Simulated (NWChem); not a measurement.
|  | SMILES | formula | geometry optimised at |
|---|---|---|---|
| A | OB1C=C[C@H]1F | C3H4BFO | PBE0/def2-SVP |
| B | [OH][GeH]([OH])[SiH3] | GeSiH6O2 | PBE0/def2-SVP |
| C | [SH][Pb][SH] | PbH2S2, singlet | PBE0/def2-SVP |
| D | [F][GeH2][F] | GeH2F2 | PBE0/def2-SVP |

Question: Rank by dipole moment, lowest first, as NWChem gives it at PBE/def2-SVP; def2 core potentials past Kr. Flexible species stand in one conformer each, which need not be the lowest.

Answer: B (0.37 D), A (0.72 D), D (2.31 D), C (2.86 D)
